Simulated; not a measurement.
Correlation energies from several functionals, in hartree. Species: Ac2+ [Rn] 7s1; Cr [Ar] 3d5 4s1; Og [Rn] 5f14 6d10 7s2 7p6; Fe3+ [Ar] 3d5; O4+ [He] 2s2. Calculated with a radial shooting solver on a logarithmic mesh with Libxc functionals: non-relativistic Kohn-Sham, exchange-only LDA, spin-polarised, spherical densities, point nucleus. Every spin shell is full or empty, so the densities are truly spherical. Functionals are evaluated on that one density, not self-consistently.

functional     Ac2+        Cr       Og     Fe3+       O4+
PW92        -9.2103   -1.9337  -12.883  -2.0214  -0.30716
PZ          -9.2214   -1.9238  -12.904  -2.0094  -0.30660
Wigner      -4.6885   -1.1068  -6.4039  -1.1356  -0.20641
Chachiyo    -9.1142   -1.8972  -12.758  -1.9825  -0.30123
PBE         -5.4351  -0.98016  -7.8537  -1.0244  -0.10057
PBEsol      -6.0795   -1.1327  -8.7195  -1.1794  -0.12458
LYP         -4.7565   -1.0059  -6.5797  -1.0522  -0.12383
P86         -6.1128   -1.1137  -8.7804  -1.1597  -0.12078
PW91        -5.8314   -1.0704  -8.3857  -1.1209  -0.11662
AM05        -8.6931   -1.7719  -12.232  -1.8564  -0.26947
revTPSS     -5.4746  -0.99888  -7.9026  -1.0451  -0.10708
SCAN        -5.4758  -0.99025  -7.9073  -1.0183  -0.10270
r2SCAN      -5.4964  -0.99920  -7.9113  -1.0257  -0.10304
B95         -6.7928   -1.1509  -9.8514  -1.2245  -0.13175

Timing: 5 timed runs behind this took 0.11 to 0.51 s of wall time each (median 0.24 s), on one thread (processor not recorded).
